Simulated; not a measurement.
Reactions of `CCBBO`.

Calculated with an electronic-structure code (gas phase, PBE0-D4/def2-TZVP geometries, no zero-point term in ΔE). CCSD(T)/CBS adds triple-zeta CCSD(T) − MP2 to the extrapolated MP2 energy (def2 sets, frozen cores). This one scheme is used for every species. DFT in def2-TZVPP. For Mg outer-core shells are correlated without core-valence functions, which leaves a few kJ/mol of doubt a bond. One conformer a species, not always the lowest. Close contacts that the SMILES don't draw, and that count in the energies: N···B 1.92 Å in `B/C=N\BO`.

| reaction | r2SCAN-D4 (kJ/mol) |
| --- | --- |
| `CCBBO` → `BC(B)(C)O` | 189 |
| `CCBBO` + `[NH2][Mg][SH]` → `OBBS` + `C[CH2][Mg][NH2]` | 65 |
| `CCBBO` + `[CH3][AlH][NH][AlH2]` → `OB[NH][AlH2]` + `CC[BH][AlH][CH3]` | 11 |
| `CCBBO` + `CCOCF` → `CCBCC` + `OBOCF` | -228 |
| `CCBBO` + `CSC(C)S` → `CCBSC` + `CC(S)BO` | -183 |
| `CCBBO` + BH₃ → `BBCC` + `BO` | -33 |
| `CCBBO` + `BC=NB` → `B/C=N\BO` + `BBCC` | 24 |
| `CCBBO` + `BCB(O)F` → `OBB(O)F` + `BCBCC` | -3 |
| `CCBBO` → `BCCBO` | -21 |
| `CCBBO` + H₂S → `OBBS` + ethane | -111 |

(1) Give the CCSD(T)/CBS values in the same order. (Estimate.)

Largest T1 diagnostic: 0.017, for `BC=NB`.

Answers

(1) The program gave: 195, 59, 9, -229, -176, -26, 28, -9, -26, -107 kJ/mol.

Wall times of runs on species here (3 to 16 atoms): PBE0-D4/def2-TZVPP single point (25 runs), 0.25 to 14 s each on 2 to 4 threads; CCSD(T)/def2-TZVPP single point (25 runs), 0.3 s to 20 min each on 2 to 4 threads, plus one NVIDIA H100 GPU for one of the runs. They ran on various AMD EPYC, Arm Neoverse and Intel Xeon processors (where recorded). Some hosts and some GPUs were shared, and the program was a development build.
